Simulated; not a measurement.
All-electron atom: Og in [Rn] 5f14 6d10 7s2 7p6 (a chosen configuration; the ground configuration is not known). Calculated with a radial shooting solver on a logarithmic mesh with Libxc functionals: scalar-relativistic Kohn-Sham, PBE, spin-polarised, spherical densities, point nucleus.

Normalised radial functions P(r) = r R(r), r in bohr:

```
   r/bohr * 6p, o 6d, + 7p (the largest magnitude, 1.15, reaches the edge; | marks zero, & curves that meet)
0.0008021                             &
 0.001096                             &
 0.001509                             &
 0.002062                             &*
 0.002839                             &*
 0.003879                             &*
 0.005299                             o+*
 0.007298                             o+ *
  0.00997                             o+  *
  0.01373                             |o+   *
  0.01876                             |o+   *
  0.02583                             | +o  *
  0.03529                             |+ *o
  0.04821                          * +|     o
  0.06639                     *    +  |      o
   0.0907                      *    + |   o
   0.1249                          o  |+*
   0.1706                    o        |   +      *
    0.235                       o     | +   *
    0.321                  *      +   |     o
   0.4386              *         +    |            o
    0.604                             |  &   *
   0.8251             o               |       +                  *
    1.136     o                       | +                      *
    1.552          o        +         |           *
    2.138             +      o        |  *
    2.921               +          o  *
     3.99                     +       &
    5.495                          +  &
    7.507                            +&
```

6p: eigenvalue -111.73 eV, 4 radial nodes at r = 0.0420, 0.119, 0.264, 0.558 bohr, <r> = 1.00 bohr, 90 % of the charge inside 1.41 bohr. 6d: eigenvalue -35.951 eV, 3 radial nodes at r = 0.110, 0.278, 0.634 bohr, <r> = 1.30 bohr, 90 % of the charge inside 1.89 bohr. 7p: eigenvalue -7.089 eV, 5 radial nodes at r = 0.0420, 0.119, 0.262, 0.540, 1.18 bohr, <r> = 2.70 bohr, 90 % of the charge inside 4.00 bohr.

Run time: the calculation behind this took 0.46 s on one thread (processor not recorded).
